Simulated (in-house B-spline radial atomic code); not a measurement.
Settings and results of a run for Cd6+. Method: scalar-relativistic (X2C) Hartree-Fock, spin-polarised, averaged over the determinants with the given up and down occupations, Fermi nucleus of rms radius 4.6087 fm. Calculated with a radial B-spline atomic code at the basis-set limit.

Command:
```bash
python run_scf.py task.json out
```
Settings (nuclear radius in fm, mass in u):
```
Z                48
configuration    [Kr] 4d6
hamiltonian      x2c
method           hf
spin_polarised   True
nucleus          fermi
rms_radius       4.6087
atomic_mass      113.90336
speed_of_light   137.035999084
```

Output (hartree, bohr):
```
 radial grid: 66 intervals, B-splines of order 8, outer radius 15.5224 bohr

 iter        energy (Eh)    residual
    1       -5567.204275    8.82e-01
    2       -5579.580457    3.09e-01
    3       -5581.462559    1.00e-01
    4       -5581.647400    3.57e-02
    5       -5581.666488    1.18e-02
    6       -5581.669215    1.29e-03
    7       -5581.669230    8.86e-05
    8       -5581.669230    1.24e-05
    9       -5581.669230    1.89e-06
   10       -5581.669230    1.27e-07

 total energy                     -5581.66923
 kinetic                            5855.7109
 electron-nucleus                 -13399.7296
 electron-electron                  1962.3494

 orbital      occ     eigenvalue          <r>       <r^2>       <1/r>       r_max
 1s up      1.000      -990.2146      0.02983  0.00121393     52.7705     0.01902
 1s down    1.000      -990.2148    0.0298298  0.00121392     52.7707     0.01902
 2s up      1.000      -153.4081     0.130967   0.0202931     11.9529       0.111
 2s down    1.000      -153.3321      0.13094   0.0202845     11.9559       0.111
 2p up      3.000      -137.8397     0.114656    0.016072     11.1537     0.08876
 2p down    3.000      -137.7646     0.114615   0.0160599     11.1571     0.08874
 3s up      1.000       -32.9278     0.355991    0.145043     4.17509      0.3228
 3s down    1.000       -32.8925     0.355778    0.144795     4.17524      0.3229
 3p up      3.000       -27.6862      0.35499     0.14635     3.90779      0.3164
 3p down    3.000       -27.6428     0.354683     0.14598     3.90808      0.3165
 3d up      5.000       -19.4913     0.332898    0.131597     3.65488      0.2655
 3d down    5.000       -19.3923     0.333651    0.132154     3.64649      0.2662
 4s up      1.000        -8.3068     0.865284    0.842956      1.5979      0.7918
 4s down    1.000        -7.9511     0.862044    0.837267     1.60631       0.788
 4p up      3.000        -6.6444      0.92596    0.971728     1.45589      0.8359
 4p down    3.000        -6.2053      0.92584    0.972751     1.45713      0.8326
 4d up      5.000        -4.0860       1.0745     1.33064     1.21322      0.9296
 4d down    1.000        -3.8746      1.08842     1.37046     1.20267      0.9323
```


One-electron X2C: radii and densities carry no picture-change correction, so inner-shell <1/r> comes out high (for 1s by about 2 % at Z = 33, 5 % at 54, 10 % at 75, 30 % at 118) and <r> low.

A run of the calculation behind this needed 0.45 s of wall time on one thread (processor not recorded).
